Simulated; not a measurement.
The gradient vanishes at this geometry of H3S2Si2 (charge +1) (point group C1).

```xyz
7

S      1.8082    -0.4813     0.6473
S     -1.7834    -0.8290     0.2693
Si    -0.1500     2.6162    -0.7213
Si    -0.0346     0.2918     0.0430
H      1.3965    -1.7451     0.8773
H     -1.2412    -1.8502     0.9644
H     -0.4676     1.9953    -2.0734
```
Charge +1, spin multiplicity 1.

**Question.** A frequency calculation with B3LYP (VWN5)/def2-TZVP, restricted follows. What does it show?

**Answer.** Minimum. Modes (cm⁻¹): 77, 100, 136, 156, 249, 294 (the lowest ones). Another start of this set ends 56.5 kcal/mol lower at this level (bonds 3 H–Si, 4 S–Si; C2v).
